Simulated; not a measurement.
Q: Neutral californium is in [Rn] 5f10 7s2. Method: scalar-relativistic Kohn-Sham, LDA (Slater exchange, Perdew-Wang correlation), spin-polarised, spherical densities, finite nucleus; Fermi nuclear charge, rms radius of each element as measured or else 0.836 A^(1/3) + 0.57 fm; computed with a radial shooting solver on a logarithmic mesh with Libxc functionals. Open shells are filled with parallel spins first. One electron is removed from 6p, 7s, 6s, 5f in turn, with full relaxation. Which removal costs least, and what does each cost?

A: 7s 6.540 eV; 5f 8.820 eV; 6p 28.374 eV; 6s 60.664 eV. The 7s electron leaves first.

Time and hardware: 5 timed runs behind this needed 0.5 to 5.5 s of wall time each (median 0.53 s), on one thread (processor not recorded).
